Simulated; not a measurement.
Values are calculated unless marked as measured or tabulated.
Species: the protactinium ion Pa86+. Configuration: [He] 2s2 2p1.

Level of theory: scalar-relativistic Kohn-Sham, LB94 model potential, spin-polarised, spherical densities, finite nucleus; open shells are filled with parallel spins first (spin-orbit coupling, left out, can overturn this in heavy ions); Fermi nuclear charge, rms radius 5.6995 fm (a radial shooting solver on a logarithmic mesh with Libxc functionals).

Energy parts (eV):
part                  energy
kinetic            449669.98
electron-nucleus  -803657.58
Hartree              9605.01
(The LB94 potential has no energy functional, so no total or exchange-correlation energy is given.)

Orbitals (lengths in bohr, moments of r in powers of bohr; r(max) is where P^2 peaks):
\begin{tabular}{lrrrrrr}
orbital & occ. & eigenvalue (eV) & <1/r> & <r^2> & <r^4> & r(max) \\ \hline
1s down & 1 & -124789.3 & 120.6 & 0.0002675 & 2.030e-07 & 0.008275 \\
1s up & 1 & -124778.5 & 120.6 & 0.0002676 & 2.032e-07 & 0.008275 \\
2s up & 1 & -31208.59 & 29.39 & 0.003778 & 0.00002458 & 0.04812 \\
2s down & 1 & -31156.44 & 29.38 & 0.003782 & 0.00002463 & 0.04813 \\
2p up & 1 & -27865.85 & 24.75 & 0.003267 & 0.00002080 & 0.04053 \\
2p down & 0 & -27817.72 & 24.75 & 0.003268 & 0.00002084 & 0.04051 \\
\end{tabular}

The highest occupied level is 2p up at -27866 eV. The electron density at the nucleus is 6.127e+06 e/bohr^3 (large components only). Spin moment in Bohr magnetons: 1. Summed over all electrons, <r^2> = 0.01136 bohr^2, which gives a Langevin (diamagnetic) susceptibility term of -0.009 x 10^-6 cm^3/mol. The spin density at the nucleus is 125.4 e/bohr^3 (1s -153.3, 2s 278.6). The density falls to 0.001 e/bohr^3 at r = 0.24 bohr.

Timing: the run behind this needed 0.07 s on one thread (processor not recorded).
